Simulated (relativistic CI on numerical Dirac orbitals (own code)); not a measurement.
# Slater and spin-orbit integrals, Bk LXXXVII

Calculated at this level of theory: Dirac-Coulomb-Breit CI, KLI orbitals optimised for each configuration, model QED (radiative potential, 1s self-energy scaled to tabulated hydrogen-like ionisation energies), unscaled Slater integrals (own radial code, finite nucleus).

Slater integrals F^k, G^k are unscaled and averaged over j, outside the closed core [Ne]; ζ comes from projecting the Hamiltonian with its Breit term on Σ l·s of the shell.

- 3p: ζ(3p) = 7.5913e+06 cm⁻¹; <r>(3p) = 0.1271, <r^2>(3p) = 0.01887 (bohr units).
- 3d: ζ(3d) = 941320 cm⁻¹; <r>(3d) = 0.1145, <r^2>(3d) = 0.0151 (bohr units).
- 4p: ζ(4p) = 3.1059e+06 cm⁻¹; <r>(4p) = 0.2406, <r^2>(4p) = 0.0662 (bohr units).

Averages of the first 10 configurations, taken without configuration mixing, which lowers the lowest level and can move excited configurations by several eV; other configurations of the list can lie among them:

```tsv
Configuration	Parity	States	Average energy above the lowest level (eV)
3s	even	2	0.1
3p	odd	6	1192.4
3d	even	10	2099.4
4s	even	2	6418.5
4p	odd	6	6905.8
4d	even	10	7272.9
4f	odd	14	7403.4
5s	even	2	9246.9
5p	odd	6	9490.6
5d	even	10	9674.3
```

Time and hardware: the calculation behind this took 0.41 s of wall time on one thread (processor not recorded).
